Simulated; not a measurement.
The numbers below are computed, except where a source is named.
The nuclear charge of neutral radium is varied continuously with 88 electrons held in [Rn] 7s2. Level of theory: Dirac Kohn-Sham, PBE, spin-unpolarised, spherical densities, finite nucleus; Fermi nuclear charge, rms radius 5.7211 fm (a radial shooting solver on a logarithmic mesh with Libxc functionals). By the Hellmann-Feynman theorem dE/dZ = E(electron-nucleus)/Z, the electronic potential at the nucleus (averaged over a nucleus of fixed radius).

Z,E (hartree),E(electron-nucleus)/Z (hartree),HOMO,e(HOMO) (eV),<r> HOMO (bohr)
87.8,-24893.5301,-724.562,7s1/2,-2.283,4.998
87.9,-24966.0561,-725.959,7s1/2,-2.771,4.867
88,-25038.7220,-727.358,7s1/2,-3.279,4.747
88.1,-25111.5278,-728.758,7s1/2,-3.805,4.639
88.2,-25184.4737,-730.160,7s1/2,-4.349,4.539
88.3,-25257.5598,-731.563,7s1/2,-4.909,4.446
88.4,-25330.7863,-732.968,7s1/2,-5.486,4.360
88.5,-25404.1534,-734.374,7s1/2,-6.078,4.280
88.6,-25477.6612,-735.782,7s1/2,-6.684,4.204
88.7,-25551.3098,-737.191,7s1/2,-7.306,4.133
88.8,-25625.0995,-738.603,7s1/2,-7.941,4.066
88.9,-25699.0304,-740.016,7s1/2,-8.590,4.003
89,-25773.1027,-741.430,7s1/2,-9.253,3.943

The central difference of E at Z = 88 is -727.358 hartree, to compare with the third column; the second derivative is -14 hartree.

Run times: 13 timed runs behind this took 0.2 s of wall time each, on one thread (processor not recorded).
